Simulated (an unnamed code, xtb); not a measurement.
## C9H8BiF3NO2+: 5 structures ranked

5 gas-phase structures of C9H8BiF3NO2+, from a drawn sample of its isomers (lower ones may exist). Each was relaxed with GFN2-xTB; where two conformers were screened, the lower at r2SCAN-D4/def2-SVP//GFN2-xTB is listed:

A. `CC1=CC(C(F)(F)c2ccc[nH]2)=[O+][Bi]([F])[O]1`, a singlet
B. `[CH3][Bi]1[O]C(c2ccc[nH]2)=CC(C(F)(F)F)=[O+]1`, a singlet
C. `CC1=CC(c2ccc[nH]2)=[O+][Bi]([C](F)(F)F)[O]1`, a singlet
D. `CC1=CC(C(F)(F)F)=[O+][Bi]([c]2ccc[nH]2)[O]1`, a singlet
E. `CC1=CC(C(F)(F)F)=[O+][Bi]([c]2cc[nH]c2)[O]1`, a singlet

Q: Which do you expect lowest at r2SCAN-D4/def2-SVP//GFN2-xTB, and how would the others follow?

A: Calculated order at r2SCAN-D4/def2-SVP//GFN2-xTB: B (0.0), A (6.1), C (17.4), E (45.0), D (55.6) kJ/mol. PBE0-D4/def2-TZVP after further relaxation puts A lowest instead.

Energies above the lowest of each column, in kJ/mol; the last columns are at r2SCAN-D4/def2-SVP geometries and were run for some of them only (a dash: not run or not comparable):

| structure | GFN2-xTB | r2SCAN-D4/def2-SVP//GFN2-xTB | r2SCAN-D4/def2-SVP | PBE0-D4/def2-TZVP |
| --- | --- | --- | --- | --- |
| B | 41.1 | 0.0 | 0.0 | 11.4 |
| A | 0.0 | 6.1 | 0.6 | 0.0 |
| C | 38.9 | 17.4 | 19.0 | 26.1 |
| E | 89.7 | 45.0 | 33.7 | – |
| D | 108.2 | 55.6 | – | – |

PBE0-D4/def2-TZVP puts A lowest of those it was run on; r2SCAN-D4/def2-SVP//GFN2-xTB picks B. PBE0-D4/def2-TZVP orders those it was run on as A (0.0), B (11.4), C (26.1) kJ/mol. Flexible structures stand in one conformer each, not always the lowest. Frequencies (GFN2-xTB) were run for A, B, C alone. Atoms past krypton carry core potentials in the def2 sets, without spin–orbit terms.

Over these structures GFN2-xTB departs from r2SCAN-D4/def2-SVP//GFN2-xTB by 18.4 kJ/mol on average once a common shift is removed. The r2SCAN-D4/def2-SVP//GFN2-xTB energy: about 5.7 s on a shared host (unnamed code, xtb 6.7.1).

Hardware used for the timed runs behind this: 8 threads of AMD EPYC 7R43 (Zen 3). The machines were shared with other jobs. The unnamed code was a development build.
